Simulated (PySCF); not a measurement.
Some computed properties have been withheld. Give your best values.

Species: [WCl(CO)5]-, C5ClO5W (charge -1 and singlet state).
SMILES: `[O+]#[C-]->[W-]([Cl])(<-[C-]#[O+])(<-[C-]#[O+])(<-[C-]#[O+])<-[C-]#[O+]`

```csv
property,level,value
point group,PBE0-D3(BJ)/def2-SVP,?
"rotational constants A, B, C",PBE0-D3(BJ)/def2-SVP,?
HOMO energy,PBE0/def2-SVPD,?
LUMO energy,PBE0/def2-SVPD,1.68 eV
lowest singlet excitation,TDDFT PBE0/def2-SVPD,"2.85 eV (435 nm, f = 0.018 summed over 2 states within 0.01 eV)"
lowest triplet excitation (Tamm–Dancoff),TDA PBE0/def2-SVPD,2.43 eV
static isotropic polarisability,PBE0/def2-SVPD,155.7 au
13C chemical shifts (computed TMS as zero) by class,GIAO B3LYP/pcSseg-1 (def2-TZVP on W),?
```

The electronic properties come from PySCF, for the isolated species, density fitting. Geometry: PBE0-D3(BJ)/def2-SVP; no solvent, vibrations or thermal averaging. Atoms past krypton carry effective core potentials; spin–orbit coupling is left out. The geometry's basis has no diffuse functions, a weakness for an anion. Atoms bound to W lack the heavy atom's spin–orbit term in their shielding, so their NMR values are less reliable. No diffuse functions stand in pcSseg-1 (def2-TZVP on W), which bears on an anion's orbital energies.

Question: Give the point group.

Answer: C4v.

Question: The rotational constants A, B, C?

Answer: 0.586, 0.584, 0.584 GHz.

Question: Give the HOMO energy.

Answer: -2.34 eV.

Question: Give the 13C chemical shifts (computed TMS as zero) by class.

Answer: 221.8 (1 C), 216.1 (4 C) ppm.

The rotational constants are those of a symmetric top whose three constants happen to lie close together. The principal polarisabilities are 147.3, 159.9 and 160.1 au; their mean is the isotropic value. The polarisability is 23.08 Å³ as a volume (1 au = 0.148185 Å³). 6 of the 10 computed singlets lie in the visible range (750 to 380 nm, 1.65 to 3.26 eV), with an oscillator strength of 0.024 in sum. The vertical singlet–triplet gap S1 − T1 is 0.42 eV (TDDFT singlet less Tamm–Dancoff triplet).

Wall times with 12 atoms in the input: B3LYP/pcSseg-1 W:def2-TZVP NMR shielding, 43 s; TDDFT PBE0/def2-SVPD, 99 s; PBE0-D3(BJ)/def2-SVP geometry optimisation, 3.5 min. They ran on one thread of Arm Neoverse V2. Each time covers all that its run computed. The hosts were shared with other jobs, which can slow a run.
